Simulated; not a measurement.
Born–Oppenheimer molecular dynamics of C₂H₇Al₂Cl (12 atoms, charge 0, multiplicity 1). It starts from a relaxed structure.

These are results of UKS B3LYP-D4/STO-3G, not measurements.

```json
{
 "ensemble": "NVT, Langevin thermostat",
 "time step": "0.5 fs",
 "steps asked": "158",
 "set temperature": "300 K",
 "friction": "0.001 /fs",
 "seed": "733178"
}
```

First frame:

```xyz
12
Properties=species:S:1:pos:R:3
C -1.674 0.234 0.871
Al 0.085 0.061 0.114
Al 1.812 1.660 0.011
C 0.388 -1.718 -0.580
Cl -0.270 -0.843 -2.177
H -2.122 1.219 0.678
H -1.649 0.116 1.964
H -2.376 -0.519 0.488
H 1.663 3.053 0.571
H 3.153 1.354 -0.607
H 1.377 -2.110 -0.875
H -0.310 -2.561 -0.424
```

Task: What does the run give?

Result: All steps were run.

```json
{
  "steps done": "158",
  "time covered": "79 fs",
  "mean temperature over the second half": "158 K",
  "spread of the potential energy over the second half": "4.4 meV per atom",
  "mean potential energy of the second half above the start": "18.1 meV per atom"
}
```

The mean temperature of the second half is 47 % below the set value. A run of 0.079 ps of so small a system gives no equilibrium averages. Limits of this set-up: minimal basis.

Task: What happens to the structure?

Result: The same pairs are bonded in the first frame and the last. Pairs count as bonded within 1.25 times the sum of covalent radii (0.12 Å more for H–H). The details hang on the random start.

Task: How do temperature and energy run in time?

Result: 
| time (fs) | T (K) | potential energy less start (eV) |
| --- | --- | --- |
| 0 | 275 | 0.000 |
| 2.5 | 193 | 0.120 |
| 5 | 147 | 0.192 |
| 7.5 | 125 | 0.229 |
| 10 | 91 | 0.270 |
| 12.5 | 102 | 0.267 |
| 15 | 109 | 0.258 |
| 17.5 | 149 | 0.201 |
| 20 | 203 | 0.117 |
| 22.5 | 153 | 0.196 |
| 25 | 162 | 0.182 |
| 27.5 | 167 | 0.166 |
| 30 | 136 | 0.227 |
| 32.5 | 127 | 0.243 |
| 35 | 145 | 0.222 |
| 37.5 | 155 | 0.203 |
| 40 | 210 | 0.134 |
| 42.5 | 153 | 0.214 |
| 45 | 157 | 0.207 |
| 47.5 | 157 | 0.213 |
| 50 | 99 | 0.310 |
| 52.5 | 109 | 0.292 |
| 55 | 145 | 0.243 |
| 57.5 | 145 | 0.237 |
| 60 | 190 | 0.173 |
| 62.5 | 186 | 0.170 |
| 65 | 212 | 0.137 |
| 67.5 | 218 | 0.131 |
| 70 | 135 | 0.255 |
| 72.5 | 141 | 0.246 |
| 75 | 167 | 0.206 |
| 77.5 | 121 | 0.278 |

The run took 10 min on 1 thread of Arm Neoverse V2, on a shared host, peak memory 0.16 GiB.
